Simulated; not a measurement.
All-electron atom: neutral ruthenium in [Kr] 4d7 5s1. Method: Dirac Kohn-Sham, SOGGA, spin-unpolarised, spherical densities, finite nucleus; open shells are shared between the two j in proportion to 2j + 1; Fermi nuclear charge, rms radius 4.4809 fm; computed with a radial shooting solver on a logarithmic mesh with Libxc functionals.

Spin-orbit splittings of the eigenvalues, e(l+1/2) - e(l-1/2), with zeta = 2 splitting/(2l+1) and mean radii in bohr:

| shell | occ. | splitting (eV) | zeta (eV) | <r> j=l-1/2 | <r> j=l+1/2 |
|---|---|---|---|---|---|
| 2p | 6 | 130.8 | 87.20 | 0.1236 | 0.1284 |
| 3p | 6 | 22.20 | 14.80 | 0.3958 | 0.4065 |
| 3d | 10 | 4.326 | 1.730 | 0.3822 | 0.3857 |
| 4p | 6 | 3.390 | 2.260 | 1.108 | 1.139 |
| 4d | 7 | 0.3221 | 0.1289 | 1.685 | 1.714 |

Run time: the calculation behind this took 0.16 s (wall time) on one thread (processor not recorded).
